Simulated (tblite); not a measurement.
Parent: `[CH2:1]=[N:2][SiH2:3][SiH2:4][O:5][CH3:6]` with C1–N2–Si3–Si4 -113°, N2–Si3–Si4–O5 167°, Si3–Si4–O5–C6 56°, C2H9NOSi2.

Computed geometry: GFN2-xTB, gas phase. One conformer each, not checked by frequencies here.

| coordinate of the parent | value |
| --- | --- |
| C1=N2 | 1.247 Å |
| N2–Si3 | 1.716 Å |
| Si3–Si4 | 2.305 Å |
| Si4–O5 | 1.629 Å |
| O5–C6 | 1.390 Å |
| C1–N2–Si3 | 135.4° |
| N2–Si3–Si4 | 104.6° |
| Si3–Si4–O5 | 110.2° |
| Si4–O5–C6 | 128.9° |

Q: How does the shared frame change in `[CH2:1]=[N:2][SiH2:3][Si@H:4]([N:5]=[CH2:6])[O:7][CH3:8]` with C1–N2–Si3–Si4 -116°, N2–Si3–Si4–N5 -118°, Si3–Si4–N5–C6 100°, Si3–Si4–O7–C8 166°, C3H10N2OSi2? Atoms pair as C1 = C1, N2 = N2, Si3 = Si3, Si4 = Si4, O5 = O7, C6 = C8 (parent first).

A: 
```tsv
parent	relative	value in the relative	change
C1=N2	C1=N2	1.248 Å	+0.001
N2–Si3	N2–Si3	1.715 Å	-0.001
Si3–Si4	Si3–Si4	2.289 Å	-0.016
Si4–O5	Si4–O7	1.626 Å	-0.003
O5–C6	O7–C8	1.395 Å	+0.005
C1–N2–Si3	C1–N2–Si3	136.1°	+0.7
N2–Si3–Si4	N2–Si3–Si4	102.7°	-1.9
Si3–Si4–O5	Si3–Si4–O7	102.5°	-7.7
Si4–O5–C6	Si4–O7–C8	126.8°	-2.1
```

Of the parent's bonds, Si3–Si4 changes most (-0.016 Å). Bonds of the relative outside the shared frame: Si4–N5 1.726, N5=C6 1.249 Å. Point group C1 → C1.

Q: How does the shared frame change in `[CH2:1]=[N:2][SiH2:3][Si@@H:4]([C:5]#[N:6])[O:7][CH3:8]` with C1–N2–Si3–Si4 -117°, N2–Si3–Si4–C5 64°, Si3–Si4–O7–C8 -175°, C3H8N2OSi2? Atoms pair as C1 = C1, N2 = N2, Si3 = Si3, Si4 = Si4, O5 = O7, C6 = C8 (parent first).

A: 
```tsv
parent	relative	value in the relative	change
C1=N2	C1=N2	1.248 Å	+0.001
N2–Si3	N2–Si3	1.714 Å	-0.002
Si3–Si4	Si3–Si4	2.294 Å	-0.011
Si4–O5	Si4–O7	1.623 Å	-0.006
O5–C6	O7–C8	1.397 Å	+0.007
C1–N2–Si3	C1–N2–Si3	136.3°	+0.9
N2–Si3–Si4	N2–Si3–Si4	100.3°	-4.3
Si3–Si4–O5	Si3–Si4–O7	100.4°	-9.8
Si4–O5–C6	Si4–O7–C8	129.4°	+0.5
```

Of the parent's bonds, Si3–Si4 changes most (-0.011 Å). Bonds of the relative outside the shared frame: Si4–C5 1.883, C5≡N6 1.147 Å. Point group C1 → C1.

Q: How does the shared frame change in `[CH2:1]=[N:2][SiH2:3][Si@@H:4]([CH:5]=[O:6])[O:7][CH3:8]` with C1–N2–Si3–Si4 -113°, N2–Si3–Si4–C5 -162°, Si3–Si4–C5–O6 -59°, Si3–Si4–O7–C8 54°, C3H9NO2Si2? Atoms pair as C1 = C1, N2 = N2, Si3 = Si3, Si4 = Si4, O5 = O7, C6 = C8 (parent first).

A: 
| parent | relative | value in the relative | change |
| --- | --- | --- | --- |
| C1=N2 | C1=N2 | 1.250 Å | +0.003 |
| N2–Si3 | N2–Si3 | 1.722 Å | +0.006 |
| Si3–Si4 | Si3–Si4 | 2.314 Å | +0.009 |
| Si4–O5 | Si4–O7 | 1.625 Å | -0.004 |
| O5–C6 | O7–C8 | 1.398 Å | +0.008 |
| C1–N2–Si3 | C1–N2–Si3 | 136.2° | +0.8 |
| N2–Si3–Si4 | N2–Si3–Si4 | 103.2° | -1.4 |
| Si3–Si4–O5 | Si3–Si4–O7 | 113.2° | +3.0 |
| Si4–O5–C6 | Si4–O7–C8 | 128.1° | -0.8 |

Of the parent's bonds, Si3–Si4 and O5–C6 change most and about equally (+0.008 to +0.009 Å). Bonds of the relative outside the shared frame: Si4–C5 1.905, C5=O6 1.206 Å. Point group C1 → C1.

Q: How does the shared frame change in `[CH2:1]=[N:2][SiH2:3][Si@H:4]([O:5][CH3:6])[C:7](=[O:8])[O:9][CH3:10]` with C1–N2–Si3–Si4 -112°, N2–Si3–Si4–O5 -174°, Si3–Si4–O5–C6 -176°, Si3–Si4–C7–O8 -26°, Si4–C7–O9–C10 -179°, C4H11NO3Si2? Atoms pair as C1 = C1, N2 = N2, Si3 = Si3, Si4 = Si4, O5 = O5, C6 = C6 (parent first).

A: 
```
    parent    relative  value in the relative  change
     C1=N2       C1=N2                1.248 Å  +0.001
    N2–Si3      N2–Si3                1.714 Å  -0.002
   Si3–Si4     Si3–Si4                2.293 Å  -0.012
    Si4–O5      Si4–O5                1.622 Å  -0.007
     O5–C6       O5–C6                1.400 Å  +0.010
 C1–N2–Si3   C1–N2–Si3                 135.8°    +0.4
N2–Si3–Si4  N2–Si3–Si4                 101.9°    -2.7
Si3–Si4–O5  Si3–Si4–O5                 100.1°   -10.1
 Si4–O5–C6   Si4–O5–C6                 131.0°    +2.1
```

Of the parent's bonds, Si3–Si4 changes most (-0.012 Å). Bonds of the relative outside the shared frame: Si4–C7 1.932, C7=O8 1.208, C7–O9 1.346, O9–C10 1.424 Å. Point group C1 → C1.

Q: How does the shared frame change in `[CH2:1]=[N:2][SiH2:3][Si@H:4]([O:5][CH3:6])[N:7]([CH3:8])[CH3:9]` with C1–N2–Si3–Si4 -119°, N2–Si3–Si4–O5 160°, Si3–Si4–O5–C6 57°, Si3–Si4–N7–C8 145°, C4H14N2OSi2? Atoms pair as C1 = C1, N2 = N2, Si3 = Si3, Si4 = Si4, O5 = O5, C6 = C6 (parent first).

A: 
| parent | relative | value in the relative | change |
| --- | --- | --- | --- |
| C1=N2 | C1=N2 | 1.249 Å | +0.002 |
| N2–Si3 | N2–Si3 | 1.718 Å | +0.002 |
| Si3–Si4 | Si3–Si4 | 2.300 Å | -0.005 |
| Si4–O5 | Si4–O5 | 1.632 Å | +0.003 |
| O5–C6 | O5–C6 | 1.389 Å | -0.001 |
| C1–N2–Si3 | C1–N2–Si3 | 135.0° | -0.4 |
| N2–Si3–Si4 | N2–Si3–Si4 | 107.6° | +3.0 |
| Si3–Si4–O5 | Si3–Si4–O5 | 109.8° | -0.4 |
| Si4–O5–C6 | Si4–O5–C6 | 125.4° | -3.5 |

Of the parent's bonds, Si3–Si4 changes most (-0.005 Å). Bonds of the relative outside the shared frame: Si4–N7 1.715, N7–C8 1.442, N7–C9 1.438 Å. Point group C1 → C1.

Timing: 6 timed runs behind this (GFN2-xTB geometry optimisation; inputs of 15 to 23 atoms) needed 1.6 to 2.2 s of wall time each (median 1.7 s), on one thread of Arm Neoverse N1 or Arm Neoverse V2. The hosts were shared with other jobs.
